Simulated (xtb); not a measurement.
xtb input (GFN1-xTB):

```bash
xtb mol.xyz --gfn 1 --opt tight --chrg 0 --uhf 1
```
mol.xyz:
```
2

Ge    -0.00000000    -0.00000000    -1.22905116
Br     0.00000000     0.00000000     1.12370392
```

Output:

```
-----------------------------------------------------------
     |                   =====================                   |
     |                           x T B                           |
     |                   =====================                   |
     |                         S. Grimme                         |
     |          Mulliken Center for Theoretical Chemistry        |
     |                    University of Bonn                     |
      -----------------------------------------------------------

   xtb is free software: you can redistribute it and/or modify it under
   the terms of the GNU Lesser General Public License as published by
   the Free Software Foundation, either version 3 of the License, or
   (at your option) any later version.

   xtb is distributed in the hope that it will be useful,
   but WITHOUT ANY WARRANTY; without even the implied warranty of
   MERCHANTABILITY or FITNESS FOR A PARTICULAR PURPOSE.  See the
   GNU Lesser General Public License for more details.

   Cite this work as:
   * C. Bannwarth, E. Caldeweyher, S. Ehlert, A. Hansen, P. Pracht,
     J. Seibert, S. Spicher, S. Grimme, WIREs Comput. Mol. Sci., 2020, 11,
     e01493. DOI: 10.1002/wcms.1493

   for GFN2-xTB:
   * C. Bannwarth, S. Ehlert and S. Grimme., J. Chem. Theory Comput., 2019,
     15, 1652-1671. DOI: 10.1021/acs.jctc.8b01176
   for GFN1-xTB:
   * S. Grimme, C. Bannwarth, P. Shushkov, J. Chem. Theory Comput., 2017,
     13, 1989-2009. DOI: 10.1021/acs.jctc.7b00118
   for GFN0-xTB:
   * P. Pracht, E. Caldeweyher, S. Ehlert, S. Grimme, ChemRxiv, 2019, preprint.
     DOI: 10.26434/chemrxiv.8326202.v1
   for GFN-FF:
   * S. Spicher and S. Grimme, Angew. Chem. Int. Ed., 2020, 59, 15665-15673.
     DOI: 10.1002/anie.202004239

   for ALPB and GBSA implicit solvation:
   * S. Ehlert, M. Stahn, S. Spicher, S. Grimme, J. Chem. Theory Comput.,
     2021, 17, 4250-4261. DOI: 10.1021/acs.jctc.1c00471

   for ddCOSMO and CPCM-X implicit solvation:
   * M. Stahn, S. Ehlert, S. Grimme, J. Phys. Chem. A,
     2023, XX, XXXX-XXXX. DOI: 10.1021/acs.jpca.3c04382

   for DFT-D4:
   * E. Caldeweyher, C. Bannwarth and S. Grimme, J. Chem. Phys., 2017,
     147, 034112. DOI: 10.1063/1.4993215
   * E. Caldeweyher, S. Ehlert, A. Hansen, H. Neugebauer, S. Spicher,
     C. Bannwarth and S. Grimme, J. Chem. Phys., 2019, 150, 154122.
     DOI: 10.1063/1.5090222
   * E. Caldeweyher, J.-M. Mewes, S. Ehlert and S. Grimme, Phys. Chem. Chem. Phys.
     2020, 22, 8499-8512. DOI: 10.1039/D0CP00502A

   for sTDA-xTB:
   * S. Grimme and C. Bannwarth, J. Chem. Phys., 2016, 145, 054103.
     DOI: 10.1063/1.4959605

   in the mass-spec context:
   * V. Asgeirsson, C. Bauer and S. Grimme, Chem. Sci., 2017, 8, 4879.
[...]
      -------------------------------------------------------------
                  HL-Gap            0.0000000 Eh            0.0000 eV
             Fermi-level           -0.3086942 Eh           -8.4000 eV

 SCC (total)                   0 d,  0 h,  0 min,  0.002 sec
 SCC setup                      ...        0 min,  0.000 sec (  3.005%)
 Dispersion                     ...        0 min,  0.000 sec (  0.533%)
 classical contributions        ...        0 min,  0.000 sec (  0.206%)
 integral evaluation            ...        0 min,  0.001 sec ( 41.462%)
 iterations                     ...        0 min,  0.000 sec ( 13.076%)
 molecular gradient             ...        0 min,  0.001 sec ( 37.794%)
 printout                       ...        0 min,  0.000 sec (  3.436%)

         :::::::::::::::::::::::::::::::::::::::::::::::::::::
         ::                     SUMMARY                     ::
         :::::::::::::::::::::::::::::::::::::::::::::::::::::
         :: total energy              -5.513175845031 Eh    ::
         :: gradient norm              0.000005420278 Eh/a0 ::
         :: HOMO-LUMO gap              0.000000000000 eV    ::
         ::.................................................::
         :: SCC energy                -5.521559859188 Eh    ::
         :: -> electrostatic           0.003494747363 Eh    ::
         :: repulsion energy           0.008828990746 Eh    ::
         :: dispersion energy         -0.000444976588 Eh    ::
         :: halogen bond corr.         0.000000000000 Eh    ::
         :: add. restraining           0.000000000000 Eh    ::
         :: total charge              -0.000000000000 e     ::
         :::::::::::::::::::::::::::::::::::::::::::::::::::::

           -------------------------------------------------
          |                Property Printout                |
           -------------------------------------------------

    * Orbital Energies and Occupations

         #    Occupation            Energy/Eh            Energy/eV
      -------------------------------------------------------------
         1        2.0000           -0.6725043             -18.2998
         2        2.0000           -0.4872991             -13.2601
         3        2.0000           -0.4215239             -11.4702
         4        2.0000           -0.4215239             -11.4702
         5        2.0000           -0.3899891             -10.6121
         6        0.5000           -0.2815959              -7.6626 (HOMO)
         7        0.5000           -0.2815959              -7.6626 (LUMO)
         8                         -0.1630624              -4.4372
         9                         -0.1027418              -2.7957
        10                         -0.1027418              -2.7957
        11                         -0.0537232              -1.4619
        12                         -0.0537232              -1.4619
        13                         -0.0385089              -1.0479
        14                         -0.0385089              -1.0479
        15                          0.0214275               0.5831
        16                          0.0343294               0.9342
        17                          0.0343294               0.9342
        18                          0.2210877               6.0161
      -------------------------------------------------------------
                  HL-Gap            0.0000000 Eh            0.0000 eV
             Fermi-level           -0.3086942 Eh           -8.4000 eV

  Mulliken/CM5 charges         n(s)   n(p)   n(d)
     1Ge    0.12522  0.09662   1.857  1.800  0.218
     2Br   -0.12522 -0.09662   1.962  5.111  0.053

Wiberg/Mayer (AO) data.
largest (>0.10) Wiberg bond orders for each atom

 ---------------------------------------------------------------------------
     #   Z sym  total        # sym  WBO       # sym  WBO       # sym  WBO
 ---------------------------------------------------------------------------
     1  32 Ge   1.523 --     2 Br   1.523
     2  35 Br   1.523 --     1 Ge   1.523
 ---------------------------------------------------------------------------

Topologies differ in total number of bonds
Writing topology from bond orders to xtbtopo.mol

 dipole moment from electron density (au)
     X       Y       Z
   0.0000  -0.0000  -0.6534  total (Debye):    1.661

           -------------------------------------------------
          |                Geometry Summary                 |
           -------------------------------------------------

      molecular mass/u    :      152.5310779
   center of mass at/Å    :        0.0000000       0.0000000       0.0023223
  moments of inertia/u·Å² :        0.0000000E+00   0.2022855E+03   0.2022855E+03
rotational constants/cm⁻¹ :             Infinity   0.8333585E-01   0.8333585E-01

 * 1 selected distances

     #   Z          #   Z                                           value/Å
     0   0          0   0                                         0.0000000 (max)
Note: The following floating-point exceptions are signalling: IEEE_DIVIDE_BY_ZERO IEEE_DENORMAL
normal termination of xtb

 * 0 distinct bonds (by element types)

   Z      Z             #   av. dist./Å        max./Å        min./Å

optimized geometry written to: xtbopt.xyz

           -------------------------------------------------
          | TOTAL ENERGY               -5.513175845031 Eh   |
          | GRADIENT NORM               0.000005420278 Eh/α |
          | HOMO-LUMO GAP               0.000000000000 eV   |
           -------------------------------------------------

------------------------------------------------------------------------
------------------------------------------------------------------------
 total:
 SCF:
 ANC optimizer:
```
